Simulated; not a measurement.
Ra XIII, configuration [Xe] 4f14 5d8. Calculated with a radial shooting solver on a logarithmic mesh with Libxc functionals: Dirac Kohn-Sham, PBE, spin-unpolarised, spherical densities, point nucleus; open shells are shared between the two j in proportion to 2j + 1.

Unscreened Slater integrals over Kohn-Sham orbitals (eV). Large and small components are both included. Empty in this configuration: 6s1/2.

\begin{tabular}{lr}
integral & value \\ \hline
F0(5d5/2,5d5/2) & 25.927 \\
F2(5d5/2,5d5/2) & 13.880 \\
F4(5d5/2,5d5/2) & 9.5038 \\
F0(5d5/2,5d3/2) & 26.240 \\
F2(5d5/2,5d3/2) & 14.029 \\
G2(5d5/2,5d3/2) & 13.995 \\
G4(5d5/2,5d3/2) & 9.5828 \\
F0(5d5/2,5p3/2) & 27.510 \\
F2(5d5/2,5p3/2) & 14.563 \\
G1(5d5/2,5p3/2) & 18.264 \\
G3(5d5/2,5p3/2) & 11.571 \\
F0(5d5/2,5p1/2) & 28.468 \\
G3(5d5/2,5p1/2) & 10.765 \\
F0(5d5/2,6s1/2) & 19.847 \\
G2(5d5/2,6s1/2) & 3.7763 \\
F0(5d3/2,5d3/2) & 26.570 \\
F2(5d3/2,5d3/2) & 14.208 \\
F0(5d3/2,5p3/2) & 27.906 \\
F2(5d3/2,5p3/2) & 14.858 \\
G1(5d3/2,5p3/2) & 18.794 \\
G3(5d3/2,5p3/2) & 11.914 \\
F0(5d3/2,5p1/2) & 28.927 \\
G1(5d3/2,5p1/2) & 17.895 \\
F0(5d3/2,6s1/2) & 19.961 \\
G2(5d3/2,6s1/2) & 3.4899 \\
F0(5p3/2,5p3/2) & 29.525 \\
F2(5p3/2,5p3/2) & 16.002 \\
F0(5p3/2,5p1/2) & 30.803 \\
G2(5p3/2,5p1/2) & 15.967 \\
F0(5p3/2,6s1/2) & 20.417 \\
G1(5p3/2,6s1/2) & 2.2150 \\
F0(5p1/2,5p1/2) & 32.361 \\
F0(5p1/2,6s1/2) & 20.773 \\
G1(5p1/2,6s1/2) & 1.8432 \\
F0(6s1/2,6s1/2) & 17.286 \\
\end{tabular}

Run time: the calculation behind this took 0.2 s of wall time on one thread (processor not recorded).
